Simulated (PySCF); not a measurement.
Electronic absorption of Cu(hfac)(C2Me2)

Cu(hfac)(C2Me2), C₉H₇CuF₆O₂ (singlet state).
SMILES: `C[C]1#[C](C)->[Cu]<-12[O]C(=CC(=[O]->2)C(F)(F)F)C(F)(F)F`

Method: PySCF 2.14.0, density-fitted response routines, TDDFT CAM-B3LYP/def2-SVPD, vertical, gas phase, core orbitals frozen in the response. Geometry: PBE0-D3(BJ)/def2-SVP; no solvent, vibrations or thermal averaging.

```tsv
state	λ (nm)	E (eV)	f	main configurations (H = HOMO, L = LUMO)
S1	313.4	3.96	0.0004	H-1→L (94%)
S2	275.5	4.50	0.150	H→L (95%)
S3	247.0	5.02	0.0000	H-3→L (72%), H-6→L (18%)
S4	242.2	5.12	0.0000	H-2→L+2 (47%), H→L+2 (32%)
S5	229.3	5.41	0.047	H-2→L (80%), H-8→L (9%)
S6	222.1	5.58	0.0000	H-4→L (81%)
S7	220.5	5.62	0.051	H-3→L+2 (66%), H-2→L (9%)
S8	213.5	5.81	0.0004	H-6→L (47%), H-9→L (18%), H-4→L (15%)
S9	212.2	5.84	0.120	H-5→L (90%)
S10	204.0	6.08	0.0011	H-4→L+2 (71%)
S11	203.4	6.10	0.0027	H→L+1 (62%), H-2→L+1 (14%)
S12	200.6	6.18	0.0001	H-5→L+2 (69%), H-7→L (13%)
S13	197.3	6.28	0.0018	H-7→L (78%), H-5→L+2 (11%)
S14	196.6	6.31	0.014	H-1→L+1 (72%)
S15	193.3	6.41	0.096	H-1→L+2 (48%), H-3→L+1 (17%)
```

Triplets (Tamm–Dancoff): T1 2.83 eV, H→L (89%), H-2→L (10%); T2 3.68 eV, H-1→L (90%); T3 4.74 eV, H-2→L+2 (35%), H→L+2 (22%), H-1→L+2 (21%); T4 4.76 eV, H-1→L+2 (48%), H-2→L+2 (17%), H-7→L+2 (9%).

The lowest singlet comes at 313 nm (382 kJ/mol) in the ultraviolet; it is dark (f under 0.0005); its leading configuration is HOMO-1→LUMO (94%). The most intense listed level is S2 at 4.50 eV (275 nm, f = 0.150), 0.55 eV above S1. For S1 the Löwdin share of copper is 40% in HOMO-1 and at most 17% in LUMO; for S2 the Löwdin share of copper is 12% in HOMO and at most 17% in LUMO. Of the 15 states listed, 6 reach f = 0.01 and 6 stay under 0.0005. Orbital energies (eV): HOMO-3 -9.40, HOMO-2 -9.25, HOMO-1 -8.85, HOMO -8.49, LUMO -1.10, LUMO+1 0.43, LUMO+2 0.63. The oscillator strengths of these states sum to 0.484; summed over the whole spectrum of an exact calculation they would give the number of electrons, 160 (Thomas–Reiche–Kuhn). Only the lowest 15 singlets were computed, as vertical energies without vibronic structure.

Hardware: 2 threads, Intel Xeon Platinum 8488C (x86_64), no GPU, shared host with 96 logical CPUs at a one-minute load of 24. Cost: 7.1 min wall, 15 min CPU (grids of density and orbitals included), 4.5 GiB resident at most.
